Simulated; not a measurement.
CH5BCl2, singlet: a nudged elastic band.

Input (in.yaml):

```yaml
crystal:
  periodic: [false, false, false]
  atoms:
    - {symbol: B, position_ang: [-1.969829, 0.023237, -0.296903]}
    - {symbol: H, position_ang: [-2.094478, -0.624740, 0.689559]}
    - {symbol: Cl, position_ang: [-1.778249, -0.770942, -1.826490]}
    - {symbol: Cl, position_ang: [-1.994581, 1.754161, -0.195131]}
    - {symbol: H, position_ang: [0.755856, -0.518489, 0.903729]}
    - {symbol: C, position_ang: [1.567023, -0.075850, 0.324990]}
    - {symbol: H, position_ang: [2.112947, 0.628019, 0.952247]}
    - {symbol: H, position_ang: [2.239307, -0.864158, -0.011939]}
    - {symbol: H, position_ang: [1.162104, 0.448763, -0.539962]}
basis:
  gaussian: {orbitals: 6-31G}
hamiltonian: {xc: pbe, dispersion: d4}
neb:
  images: 4
  climbing: true
  max_iterations: 25
  initial_path: idpp
  f_tol: 0.02
  final_atoms:
    - {symbol: B, position_ang: [-0.392162, 0.448189, -0.745658]}
    - {symbol: H, position_ang: [-1.605055, -1.205990, 1.654518]}
    - {symbol: Cl, position_ang: [-1.131155, -0.681848, -1.860781]}
    - {symbol: Cl, position_ang: [-1.345747, 1.827091, -0.239790]}
    - {symbol: H, position_ang: [-0.945662, -1.354610, 1.971297]}
    - {symbol: C, position_ang: [1.070365, 0.261669, -0.263334]}
    - {symbol: H, position_ang: [1.247374, 0.712627, 0.714023]}
    - {symbol: H, position_ang: [1.375624, -0.785543, -0.254167]}
    - {symbol: H, position_ang: [1.726518, 0.778415, -0.976008]}
```

Command:

```bash
dft run in.yaml --threads 4 --pin off --events-out ev --progress --plain --max-ram 9574MiB
```

Output of the program:

```
Functional definition: PBE
  name "PBE"
  cite "Perdew, Burke & Ernzerhof, Phys. Rev. Lett. 77, 3865 (1996) doi:10.1103/PhysRevLett.77.3865"
  parent pbe
  parameter kappa = 0.804
  parameter beta = 0.06672455060314922
  exchange = pbe_x(kappa = kappa, mu = beta*pi^2/3)
  correlation = pbe_c(beta = beta)
742 factors; integrals over basis functions are off by at most 2.2e-4 eV
mean field evaluation 1: about -26821.5193 eV, gradient 4.5e1 eV
mean field evaluation 2: about -26817.3846 eV, gradient 5.7e1 eV
mean field evaluation 4: about -26826.5553 eV, gradient 8.4e-1 eV
mean field evaluation 8: about -26826.5477 eV, gradient 1.7e-2 eV
mean field -26826.54767331 eV, -985.8574433070 hartree, gradient 2.2e-5 eV, S^2 0.000000; 0 other end points of the search recorded, 0 dependent functions left out
the calculation of the forces begins
reference -26826.54769891 eV, -985.8574442480 hartree; 25, 25 occupied and 29, 29 virtual orbitals, 742 factors
742 factors; integrals over basis functions are off by at most 1.0e-3 eV
mean field evaluation 16: about -26826.3387 eV, gradient 5.3e0 eV
mean field -26826.41584933 eV, -985.8525988650 hartree, gradient 4.7e-5 eV, S^2 0.000000; 0 other end points of the search recorded, 0 dependent functions left out
the calculation of the forces begins
reference -26826.41587430 eV, -985.8525997828 hartree; 25, 25 occupied and 29, 29 virtual orbitals, 742 factors
WARN: NEB end point (image 0): max|allowed force component| = 1.435e0 eV/Å (the criterion of neb.relax_end_points is 1.000e-2). That is over neb.f_tol: it is no minimum, so the barrier can be far off. Relax it first
WARN: NEB end point (image 5): max|allowed force component| = 1.125e0 eV/Å (the criterion of neb.relax_end_points is 1.000e-2). That is over neb.f_tol: it is no minimum, so the barrier can be far off. Relax it first
742 factors; integrals over basis functions are off by at most 2.3e-4 eV
mean field evaluation 32: about -26823.5362 eV, gradient 3.5e-1 eV
mean field -26823.52916684 eV, -985.7465152401 hartree, gradient 1.7e-5 eV, S^2 0.000000; 0 other end points of the search recorded, 0 dependent functions left out
the calculation of the forces begins
reference -26823.52919309 eV, -985.7465162051 hartree; 25, 25 occupied and 29, 29 virtual orbitals, 742 factors
742 factors; integrals over basis functions are off by at most 1.9e-4 eV
mean field -26819.42603121 eV, -985.5957277869 hartree, gradient 3.9e-5 eV, S^2 0.000000; 0 other end points of the search recorded, 0 dependent functions left out
the calculation of the forces begins
reference -26819.42605849 eV, -985.5957287894 hartree; 25, 25 occupied and 29, 29 virtual orbitals, 742 factors
742 factors; integrals over basis functions are off by at most 3.1e-4 eV
mean field evaluation 64: about -26819.7070 eV, gradient 9.4e-1 eV
mean field -26819.70808364 eV, -985.6060930228 hartree, gradient 5.1e-5 eV, S^2 0.000000; 1 other end points of the search recorded, 0 dependent functions left out
the calculation of the forces begins
reference -26819.70811070 eV, -985.6060940170 hartree; 25, 25 occupied and 29, 29 virtual orbitals, 742 factors
742 factors; integrals over basis functions are off by at most 8.2e-4 eV
mean field -26823.63217100 eV, -985.7503005734 hartree, gradient 3.1e-5 eV, S^2 0.000000; 0 other end points of the search recorded, 0 dependent functions left out
the calculation of the forces begins
reference -26823.63219701 eV, -985.7503015291 hartree; 25, 25 occupied and 29, 29 virtual orbitals, 742 factors
NEB iter   1: max|band force component| = 3.732e0 eV/Å  barrier→ = 7.0634 eV  barrier← = 6.9647 eV  Δτ_max = 0.2000 Å  (158 SCF iters)
NEB iter   2: max|band force component| = 3.625e0 eV/Å  barrier→ = 5.4618 eV  barrier← = 5.3631 eV  Δτ_max = 0.2000 Å  (108 SCF iters)
NEB iter   3: max|band force component| = 7.993e0 eV/Å  barrier→ = 3.8295 eV  barrier← = 3.7307 eV  Δτ_max = 0.1006 Å  (108 SCF iters)
NEB iter   4: max|band force component| = 2.778e0 eV/Å  barrier→ = 3.1407 eV  barrier← = 3.0420 eV  Δτ_max = 0.2000 Å  (99 SCF iters)
NEB iter   5: max|band force component| = 2.879e0 eV/Å  barrier→ = 1.8295 eV  barrier← = 1.7308 eV  Δτ_max = 0.2000 Å  (99 SCF iters)
NEB iter   6: max|band force component| = 1.516e0 eV/Å  barrier→ = 1.0263 eV  barrier← = 0.9275 eV  Δτ_max = 0.1961 Å  (101 SCF iters)
NEB iter   7: max|band force component| = 1.617e0 eV/Å  barrier→ = 0.9141 eV  barrier← = 0.8154 eV  Δτ_max = 0.0533 Å  (97 SCF iters)
NEB iter   8: max|band force component| = 7.213e-1 eV/Å  barrier→ = 0.8876 eV  barrier← = 0.7889 eV  CI = image 3  Δτ_max = 0.0952 Å  (87 SCF iters)
NEB iter   9: max|band force component| = 1.054e0 eV/Å  barrier→ = 1.0685 eV  barrier← = 0.9698 eV  CI = image 3  Δτ_max = 0.0951 Å  (94 SCF iters)
NEB iter  10: max|band force component| = 1.023e0 eV/Å  barrier→ = 1.2660 eV  barrier← = 1.1673 eV  CI = image 3  Δτ_max = 0.1731 Å  (93 SCF iters)
NEB iter  11: max|band force component| = 1.434e0 eV/Å  barrier→ = 1.4711 eV  barrier← = 1.3724 eV  CI = image 3  Δτ_max = 0.0947 Å  (100 SCF iters)
NEB iter  12: max|band force component| = 1.172e0 eV/Å  barrier→ = 1.5029 eV  barrier← = 1.4042 eV  CI = image 3  Δτ_max = 0.1815 Å  (95 SCF iters)
NEB iter  13: max|band force component| = 4.505e-1 eV/Å  barrier→ = 1.4596 eV  barrier← = 1.3609 eV  CI = image 3  Δτ_max = 0.1870 Å  (93 SCF iters)
NEB iter  14: max|band force component| = 3.733e0 eV/Å  barrier→ = 1.4540 eV  barrier← = 1.3552 eV  CI = image 3  Δτ_max = 0.1006 Å  (92 SCF iters)
NEB iter  15: max|band force component| = 5.192e-1 eV/Å  barrier→ = 1.4530 eV  barrier← = 1.3543 eV  CI = image 3  Δτ_max = 0.1219 Å  (89 SCF iters)
NEB iter  16: max|band force component| = 2.450e-1 eV/Å  barrier→ = 1.4529 eV  barrier← = 1.3542 eV  CI = image 3  Δτ_max = 0.1860 Å  (76 SCF iters)
NEB iter  17: max|band force component| = 1.456e-1 eV/Å  barrier→ = 1.4529 eV  barrier← = 1.3541 eV  CI = image 3  Δτ_max = 0.0961 Å  (80 SCF iters)
NEB iter  18: max|band force component| = 1.039e-1 eV/Å  barrier→ = 1.4529 eV  barrier← = 1.3541 eV  CI = image 3  Δτ_max = 0.1953 Å  (75 SCF iters)
NEB iter  19: max|band force component| = 1.176e0 eV/Å  barrier→ = 1.4529 eV  barrier← = 1.3541 eV  CI = image 3  Δτ_max = 0.0978 Å  (83 SCF iters)
NEB iter  20: max|band force component| = 8.047e-1 eV/Å  barrier→ = 1.4529 eV  barrier← = 1.3541 eV  CI = image 3  Δτ_max = 0.1921 Å  (69 SCF iters)
NEB iter  21: max|band force component| = 7.720e-1 eV/Å  barrier→ = 1.4529 eV  barrier← = 1.3541 eV  CI = image 3  Δτ_max = 0.0961 Å  (67 SCF iters)
NEB iter  22: max|band force component| = 2.711e-1 eV/Å  barrier→ = 1.4529 eV  barrier← = 1.3541 eV  CI = image 3  Δτ_max = 0.0995 Å  (70 SCF iters)
NEB iter  23: max|band force component| = 1.177e0 eV/Å  barrier→ = 1.4529 eV  barrier← = 1.3541 eV  CI = image 3  Δτ_max = 0.0495 Å  (62 SCF iters)
NEB iter  24: max|band force component| = 8.161e-2 eV/Å  barrier→ = 1.4529 eV  barrier← = 1.3541 eV  CI = image 3  Δτ_max = 0.0984 Å  (63 SCF iters)
NEB iter  25: max|band force component| = 8.454e-2 eV/Å  barrier→ = 1.4529 eV  barrier← = 1.3541 eV  CI = image 3  Δτ_max = 0.0495 Å  (66 SCF iters)
Error: NEB band did not converge after 25 iterations: max|band force component| = 8.45e-2 eV/Å (threshold 2.0e-2); raise `neb.max_iterations` in a new run, which can start from the last band evaluated (`neb.initial_path`, with `crystal.atoms` and `neb.final_atoms` set to its first and last images), add images, or start from endpoints closer to local minima. Where this run's directory can be resumed (`checkpoint.write`), a resume goes on for up to `neb.max_iterations` more; to start a new run from the last band, take its images' positions from the `neb_iteration` event of iteration 25 (`data.images[].positions_ang`), in the event stream of the run that computed that iteration (not this run's, if it was resumed behind it). With `checkpoint.write`, `steps/00-neb/state/checkpoint.json` in the run directory holds the last saved band, under `neb.evaluated.images[].positions_ang` (a band under a hybrid functional on support functions is neither saved nor resumed: `neb.initial_path` says where its path is): check the last entry of `neb.iterations` there, which is earlier than 25 if that iteration was not saved or its write failed. If the band's step has no `state` directory and holds `state.next`, a write was cut short, and the file is under `state.next` instead (behind a loss of power it can be under `state.prev`)
a run's events are kept only if it was started with --events-out <file>, and are in that file

[the SCF lines of later steps are left out]
```

The lines “mean field evaluation” count trial sets of orbitals through the whole run, from several starts and some on an approximate energy, so they need not fall steadily or lie above the final value.

Hardware: 4 CPU threads of a Oxide Virtual Turin-like, shared host. Wall time about 79 s.


The run did not converge within its limit.